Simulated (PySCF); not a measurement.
NMR parameters of Hf(C5H4CHO)Cl3

Hf(C5H4CHO)Cl3, C6H5Cl3HfO, point group C1.

Geometry (Å), atoms numbered from 1 in this order:
```xyz
16

Hf    0.4925   -0.0100   -1.4506
C    -0.8072   -0.0046    0.6832
C    -2.2822   -0.0422    0.6323
O    -2.9206   -1.0621    0.6571
C     0.0452   -1.1450    0.7398
C     1.3744   -0.6856    0.7945
C     1.3565    0.7397    0.7818
C     0.0138    1.1595    0.7207
H    -2.7752    0.9600    0.5807
H    -0.3002   -2.1777    0.7255
H     2.2688   -1.3078    0.8209
H     2.2322    1.3881    0.7979
H    -0.3439    2.1881    0.6879
Cl    2.7071   -0.0146   -2.2348
Cl   -0.5539    1.8503   -2.4379
Cl   -0.5416   -1.8700   -2.4327
```

GIAO calculations in PySCF 2.14 on the PBE0-D3(BJ)/def2-SVP structure: isolated species, scalar relativity only through the core potential, equivalent atoms averaged; basis pcSseg-1 (def2-TZVP on Hf).

Problem. Give the isotropic shieldings (ppm) with B3LYP, PBE0.

Solution. 
```tsv
atoms	environment	B3LYP	PBE0
Cl14/Cl15/Cl16	chlorine bonded to Hf	518	544
O4	oxygen bonded to C	-355.6	-357.1
C3	carbon bonded to C, O, H	-7.1	-2.1
C2	carbon bonded to 3 C, Hf	48.0	54.8
C5/C8	carbon bonded to 2 C, Hf, H	56.2	62.3
C6/C7	carbon bonded to 2 C, Hf, H	57.4	63.3
H9	hydrogen on a carbon bonded to C, O	21.38	21.23
H10/H13	hydrogen on a carbon bonded to 2 C, Hf	24.21	23.97
H11/H12	hydrogen on a carbon bonded to 2 C, Hf	24.82	24.59
HOMO–LUMO gap (eV)	–	5.03	5.47
```

Problem. And the chemical shifts, against references computed in the same way?

Solution. 
```tsv
atoms	nucleus, reference	B3LYP	PBE0
Cl14/Cl15/Cl16	35Cl, HCl	413	400
O4	17O, H2O	689.6	691.7
C3	13C, TMS	186.4	186.5
C2	13C, TMS	131.2	129.6
C5/C8	13C, TMS	123.0	122.2
C6/C7	13C, TMS	121.8	121.1
H9	1H, TMS	10.00	10.04
H10/H13	1H, TMS	7.18	7.30
H11/H12	1H, TMS	6.56	6.68
```

Problem. Which part of the shielding of Cl14/Cl15/Cl16 depends on the functional?

Solution. Diamagnetic: B3LYP 1150, PBE0 1149 ppm; paramagnetic: B3LYP -632, PBE0 -606 ppm. The diamagnetic part, set mainly by inner electrons, hardly moves; the paramagnetic part goes with low-lying magnetically allowed excitations and carries the spread.

Hf is described by an effective core potential, so it has no shielding of its own here; spin–orbit effects on the atoms bonded to it, which can be large, are absent, and the values of these neighbours are rough. The averaged Cl atoms aren't alike in the static structure (σ from 508 to 537 ppm); the average presumes fast exchange among these sites. Unscaled 17O shifts of doubly bonded oxygen tend to come out too high, by tens of ppm or more. Experimental scales use liquid or dissolved standards, which lie at an offset from isolated H2O (liquid H2O: subtract about 36 ppm).

Wall times with 16 atoms in the input: B3LYP/pcSseg-1 Hf:def2-TZVP NMR shielding, 2.6 min; PBE0/pcSseg-1 Hf:def2-TZVP NMR shielding, 4.2 min. They ran on one thread of Intel Xeon at 2.5 GHz. The times give a sense of scale, and aren't a controlled comparison. The hosts were shared with other jobs.
